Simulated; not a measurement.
The numbers below are computed, except where a source is named.
Yb, configuration [Kr] 4d10 4f14 5s2 5p5 6s2 5d1 (not the ground configuration). Code: a radial shooting solver on a logarithmic mesh with Libxc functionals. Model: Dirac Kohn-Sham, PBEsol, spin-unpolarised, spherical densities, point nucleus; open shells are shared between the two j in proportion to 2j + 1.

X-ray form factor f0, the Fourier transform of the density (f0(0) = 70):

sin(theta)/lambda (1/angstrom),f0 (electrons)
0.05,68.720
0.1,65.773
0.15,62.390
0.2,58.987
0.25,55.595
0.3,52.247
0.4,45.979
0.5,40.555
0.6,35.959
0.8,28.705
1,23.486
1.25,19.203
1.5,16.549
2,13.053

The run behind this needed 0.21 s of wall time on one thread (processor not recorded).
